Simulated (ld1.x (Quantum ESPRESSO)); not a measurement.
## Th (Z = 90): TM pseudisation with BLYP, scalar-relativistic reference atom.

thorium (Th), norm-conserving Troullier–Martins (Kleinman–Bylander form), made with ld1.x (Quantum ESPRESSO) 7.5 (BLYP, scalar-relativistic). Core [Rn], reference 5f0 6d2 7s2 7p0. Waves: 7p (bound, empty): rc 4.20 bohr; 6d (bound): rc 3.10 bohr; 5f (bound, empty): rc 1.35 bohr; 7s (bound): rc 3.20 bohr. Local part: the s channel. Core correction: Bessel-smoothed model core inside 0.90 bohr.

All-electron outer shells of the reference configuration (BLYP, scalar-relativistic, ld1.x):

```tsv
shell	level (eV)	outermost node (bohr)	outermost maximum (bohr)
6s	-45.72	0.81	1.40
6p	-23.11	0.93	1.67
7s	-4.25	1.82	3.49
5f	-3.58	0.46	1.15
6d	-2.89	1.13	2.43
7p	-1.14	2.27	5.02
```

What the tests gave:

- Cutoffs needed: 8 Ry and 12 Ry (the cutoffs (Ry, on a coarse ladder) from which the occupation-weighted sum of valence levels, in a spherical-Bessel basis at the reference potential, stays within 10 and 1 mRy of its value at 400 Ry) The cutoffs count occupied waves only; the empty 5f level needs 100 Ry at the loose tolerance.
- Ghost test: no extra level below or beside the all-electron valence levels (p, d, f, s tested) (spherical-Bessel basis up to 400 Ry, 20 bohr box)
- Largest excitation error: -239 meV (all-electron minus pseudo) for 5f0 6d1 7s0 7p0, out of 7 test configurations

Generation and tests took about 2.2 s on one core of a shared server CPU.
